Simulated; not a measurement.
The numbers below are computed, except where a source is named.
Species: Ac III. Configuration: [Rn] 7s1. Level of theory: Dirac Kohn-Sham, PBE, spin-unpolarised, spherical densities, point nucleus (a radial shooting solver on a logarithmic mesh with Libxc functionals).

X-ray form factor f0, the Fourier transform of the density (f0(0) = 87):

sin(theta)/lambda (1/angstrom),f0 (electrons)
0.05,85.801
0.1,82.710
0.15,78.695
0.2,74.443
0.25,70.289
0.3,66.386
0.4,59.500
0.5,53.653
0.6,48.563
0.8,40.228
1,33.904
1.25,27.793
1.5,23.018
2,16.901

Timing: the calculation behind this took 0.26 s on one thread (processor not recorded).
